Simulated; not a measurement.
Species: Ti3+. Configuration: [Ne] 3s1.5 3p6 3d1 4p0.5 (fractional occupations, a model configuration).

All-electron calculation, scalar-relativistic Kohn-Sham, BLYP, spin-polarised, spherical densities, finite nucleus; open shells are filled with parallel spins first; Fermi nuclear charge, rms radius 3.5921 fm. Program: a radial shooting solver on a logarithmic mesh with Libxc functionals.

Energy parts (hartree):
total: -850.71733
kinetic: 857.98691
electron-nucleus: -1995.96254
Hartree: 328.35834
exchange-correlation: -41.10004

Orbitals (lengths in bohr, moments of r in powers of bohr; r(max) is where P^2 peaks):
[
 {"orbital": "1s up", "occ.": "1", "eigenvalue (hartree)": "-180.4927", "<r>": "0.06959", "r(max)": "0.04555", "<r^4>": "0.0001092"},
 {"orbital": "1s down", "occ.": "1", "eigenvalue (hartree)": "-180.4831", "<r>": "0.06959", "r(max)": "0.04555", "<r^4>": "0.0001092"},
 {"orbital": "2s up", "occ.": "1", "eigenvalue (hartree)": "-21.22854", "<r>": "0.3250", "r(max)": "0.2689", "<r^4>": "0.02750"},
 {"orbital": "2s down", "occ.": "1", "eigenvalue (hartree)": "-21.20527", "<r>": "0.3248", "r(max)": "0.2689", "<r^4>": "0.02740"},
 {"orbital": "2p up", "occ.": "3", "eigenvalue (hartree)": "-17.82931", "<r>": "0.2899", "r(max)": "0.2194", "<r^4>": "0.02216"},
 {"orbital": "2p down", "occ.": "3", "eigenvalue (hartree)": "-17.80863", "<r>": "0.2897", "r(max)": "0.2194", "<r^4>": "0.02206"},
 {"orbital": "3s up", "occ.": "1", "eigenvalue (hartree)": "-3.69606", "<r>": "0.9822", "r(max)": "0.8595", "<r^4>": "1.947"},
 {"orbital": "3s down", "occ.": "0.5", "eigenvalue (hartree)": "-3.61875", "<r>": "0.9854", "r(max)": "0.8605", "<r^4>": "1.982"},
 {"orbital": "3p up", "occ.": "3", "eigenvalue (hartree)": "-2.80382", "<r>": "1.040", "r(max)": "0.8846", "<r^4>": "2.684"},
 {"orbital": "3p down", "occ.": "3", "eigenvalue (hartree)": "-2.73012", "<r>": "1.045", "r(max)": "0.8863", "<r^4>": "2.762"},
 {"orbital": "3d up", "occ.": "1", "eigenvalue (hartree)": "-1.45584", "<r>": "1.203", "r(max)": "0.8949", "<r^4>": "6.513"},
 {"orbital": "3d down", "occ.": "0", "eigenvalue (hartree)": "-1.39112", "<r>": "1.223", "r(max)": "0.9009", "<r^4>": "7.047"},
 {"orbital": "4s up", "occ.": "0", "eigenvalue (hartree)": "-1.06063", "<r>": "2.551", "r(max)": "2.333", "<r^4>": "77.66"},
 {"orbital": "4s down", "occ.": "0", "eigenvalue (hartree)": "-1.03240", "<r>": "2.558", "r(max)": "2.344", "<r^4>": "78.56"},
 {"orbital": "4p up", "occ.": "0.5", "eigenvalue (hartree)": "-0.84902", "<r>": "2.866", "r(max)": "2.616", "<r^4>": "126.0"},
 {"orbital": "4d up", "occ.": "0", "eigenvalue (hartree)": "-0.55325", "<r>": "3.662", "r(max)": "3.369", "<r^4>": "352.4"}
]

The highest occupied level is 4p up at -23.103 eV. The configuration is held as typed, so some empty levels lie below it. Summed over all electrons, <r^2> = 16.59 bohr^2, which gives a Langevin (diamagnetic) susceptibility term of -13.1 x 10^-6 cm^3/mol. The density falls to 0.001 e/bohr^3 at r = 3.51 bohr. Spin moment in Bohr magnetons: 2. The electron density at the nucleus is 8523 e/bohr^3 (large components only). The spin density at the nucleus is 24.68 e/bohr^3 (1s 0.18, 2s -0.28, 3s 24.78).

Cost: the run behind this took 0.17 s of wall time on one thread (processor not recorded).
